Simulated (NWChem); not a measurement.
# BNH$_{6}$O$_{2}$; SMILES of its parts N.OBO

```xyz
10

B      0.0728    -0.1548    -0.5370
H      0.0480     0.0556    -1.7569
O      1.3379    -0.5433    -0.0109
H      1.2012    -1.3191     0.5403
O     -1.0369    -0.8749    -0.0012
H     -1.5861    -1.2239    -0.7047
N     -0.1067     1.4229     0.0977
H     -0.9285     1.9035    -0.2673
H      0.7260     1.9726    -0.1132
H     -0.1926     1.3471     1.1127
```
Atoms are numbered in this order, from 1.

Coordinates come from a PBE0/def2-SVP optimisation.

 Unshifted, non-relativistic core excitations; the lowest 4 roots alone, so stronger bands may lie above.

Task: List the first N K-edge excitations from PBE0/6-311G** (spherical d), restricted-window TDA (NWChem).

Result: 
```
state  energy (eV)  dipole oscillator strength           leading excitation (squared amplitude)
-----  -----------  --------------------------  -----------------------------------------------
S1           391.4                      0.0101    1s of atom 7 or its equivalents → LUMO (0.98)
S2           392.6                      0.0325  1s of atom 7 or its equivalents → LUMO+2 (0.43)
S3           392.8                      0.0333  1s of atom 7 or its equivalents → LUMO+3 (0.80)
S4           394.0                      0.0010  1s of atom 7 or its equivalents → LUMO+1 (0.59)
```
